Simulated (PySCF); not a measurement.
**Correlation energy of Hg (mercury, neutral)**

[Xe] 4f14 5d10 6s1 6p1, high-spin 3P determinant (an excited configuration). Calculation: PySCF 2.14, in x2c-TZVPPall with one added diffuse shell each of s, p, d, f type (12s8p8d4f1g, 113 functions); scalar relativity by spin-free X2C-1e. Frozen: [Xe] 4f14; 12 electrons correlated.

```json
{"level": "CCSD", "correlation energy (mhartree)": "-344.07"}
{"level": "(T)", "correlation energy (mhartree)": "-11.97"}
{"level": "CCSD(T)", "correlation energy (mhartree)": "-356.04"}
```

Diagnostics: T1 = 0.012, D1 = 0.0467, largest double amplitude 0.027.

Spin-orbit coupling, absent here, splits the open shell strongly.

Cost of the coupled-cluster step: about 50 core-seconds, for 12 correlated electrons.
